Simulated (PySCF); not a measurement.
The aim was a calculation of Sb2, charge +1, doublet, geometry from GFN2-xTB (a state made from the parent by changing its charge; the spin is typed, not shown lowest) (core potentials on Sb) with PBE0/def2-SVP, IEF-PCM(water) (PySCF).

The PySCF input:
```python
from pyscf import gto, scf, dft, solvent

mol = gto.Mole()
mol.atom = '''
    Sb   -0.000000   -0.000000   -1.344861
    Sb    0.000000    0.000000    1.344861
'''
mol.basis = 'def2-svp'
mol.ecp = {'Sb': 'def2-svp'}
mol.charge = 1
mol.spin = 1
mol.verbose = 4
mol.build()

mf = dft.UKS(mol)
mf.xc = 'pbe0'
mf = mf.PCM()
mf.with_solvent.method = 'IEF-PCM'
mf.with_solvent.eps = 'water'
mf.kernel()
```

It wrote (shortened):

```
DIIS = <class 'pyscf.scf.diis.CDIIS'>
diis_start_cycle = 1
diis_space = 8
diis_damp = 0
SCF conv_tol = 1e-09
SCF conv_tol_grad = None
SCF max_cycles = 50
direct_scf = True
direct_scf_tol = 1e-13
number electrons alpha = 23  beta = 22
XC library pyscf.dft.libxc version 7.1.2
    S. Lehtola, C. Steigemann, M. J. T. Oliveira, and M. A. L. Marques,  SoftwareX 7, 1–5 (2018)
XC functionals = pbe0
    C. Adamo and V. Barone,  J. Chem. Phys. 110, 6158 (1999)
    M. Ernzerhof and G. E. Scuseria,  J. Chem. Phys. 110, 5029 (1999)
radial grids:
    Treutler-Ahlrichs [JCP 102, 346 (1995); DOI:10.1063/1.469408] (M4) radial grids

becke partition: Becke, JCP 88, 2547 (1988); DOI:10.1063/1.454033
pruning grids: <function nwchem_prune>
grids dens level: 3
symmetrized grids: False
atomic radii adjust function: <function treutler_atomic_radii_adjust>
small_rho_cutoff = 0
******** <class 'pyscf.solvent.pcm.PCM'> (In testing) ********

WARN: PCM is an experimental feature. It is still in testing.
Features and APIs may be changed in the future.

lebedev_order = 29 (302 grids per sphere)
eps = water
frozen = False
Set gradient conv threshold to 3.16228e-05
tot grids = 43920
Traceback (most recent call last):
  File "input.py", line 20, in <module>
  File "<string>", line 2, in kernel
  File "site-packages/pyscf/scf/hf.py", line 2099, in scf
  File "site-packages/pyscf/scf/hf.py", line 132, in kernel
  File "site-packages/pyscf/solvent/_attach_solvent.py", line 88, in get_veff
  File "site-packages/pyscf/solvent/ddcosmo.py", line 764, in kernel
  File "site-packages/pyscf/solvent/pcm.py", line 470, in _get_vind
  File "site-packages/pyscf/solvent/pcm.py", line 433, in build
TypeError: unsupported operand type(s) for -: 'str' and 'float'
```

Problem. What went wrong, and how is it mended?

Solution. Eps was given the solvent's name. The program stops before any SCF cycle: `TypeError: unsupported operand type(s) for -: 'str' and 'float'`. Mend: 78.3553.
```diff
 mf.with_solvent.method = 'IEF-PCM'
-mf.with_solvent.eps = 'water'
+mf.with_solvent.eps = 78.3553
 mf.kernel()
```
The mended run converges to -480.30868 Eh.
